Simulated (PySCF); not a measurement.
## A survey of ²⁹Si NMR shifts

Level of theory: σ from GIAO-PBE0/pcSseg-1, GFN2-xTB geometry, in PySCF 2.14.0 with density-fitted response routines (a single conformation, one averaged value for each set of equivalent atoms, in vacuum, non-relativistic).

Shieldings were converted by a linear fit to measured shifts: ²⁹Si (scatter 8.9 ppm rms, 25.8 ppm with the 6 outliers that the fit left out vs TMS, solution or neat liquid). A few per cent of atoms miss by over 2 rms, more outside the fitted compound classes.

Problem. Give the ²⁹Si shifts of `C#C/C=C/O[SiH2][C@H]([SiH3])Cl`, `CC1=C[P@](=S)(CO)C=C1[SiH3]`, `C/C([SiH3])=C(/Cl)CC(C)C`, `[SiH3]CC[SiH2][C@@H](Cl)C1CC1`, `N[SiH2][C@H]1CCC=C1F`, `C[Si]([SiH3])([SiH3])[SiH2]O`.

Solution. 
```json
{"compound": "[CH:1]#[C:2]/[CH:3]=[CH:4]/[O:5][SiH2:6][C@H:7]([SiH3:8])[Cl:9]", "environment": "Si6: silicon bonded to C, O, 2 H", "δ (ppm)": "-27.8"}
{"compound": "[CH:1]#[C:2]/[CH:3]=[CH:4]/[O:5][SiH2:6][C@H:7]([SiH3:8])[Cl:9]", "environment": "Si8: silicon bonded to C, 3 H", "δ (ppm)": "-59.2"}
{"compound": "CC1=C[P@](=S)(CO)C=C1[SiH3]", "environment": "silicon bonded to C, 3 H", "δ (ppm)": "-70.6"}
{"compound": "C/C([SiH3])=C(/Cl)CC(C)C", "environment": "silicon bonded to C, 3 H", "δ (ppm)": "-71.3"}
{"compound": "[SiH3:1][CH2:2][CH2:3][SiH2:4][C@@H:5]([Cl:6])[CH:7]1[CH2:8][CH2:9]1", "environment": "Si4: silicon bonded to 2 C, 2 H", "δ (ppm)": "-37.4"}
{"compound": "[SiH3:1][CH2:2][CH2:3][SiH2:4][C@@H:5]([Cl:6])[CH:7]1[CH2:8][CH2:9]1", "environment": "Si1: silicon bonded to C, 3 H", "δ (ppm)": "-64.9"}
{"compound": "N[SiH2][C@H]1CCC=C1F", "environment": "silicon bonded to C, N, 2 H", "δ (ppm)": "-33.4"}
{"compound": "[CH3:1][Si:2]([SiH3:3])([SiH3:4])[SiH2:5][OH:6]", "environment": "Si5: silicon bonded to O, Si, 2 H", "δ (ppm)": "-18.7"}
{"compound": "[CH3:1][Si:2]([SiH3:3])([SiH3:4])[SiH2:5][OH:6]", "environment": "Si2: silicon bonded to C, 3 Si", "δ (ppm)": "-83.9"}
{"compound": "[CH3:1][Si:2]([SiH3:3])([SiH3:4])[SiH2:5][OH:6]", "environment": "Si3/4: silicon bonded to Si, 3 H (×2)", "δ (ppm)": "-95.7"}
```

Timing: 6 timed runs behind this (PBE0/pcSseg-1 NMR shielding; inputs of 18 to 24 atoms) took 32 s to 2.6 min of wall time each (median 99 s), on one thread of various Arm Neoverse and Intel Xeon processors. The hosts were shared with other jobs.
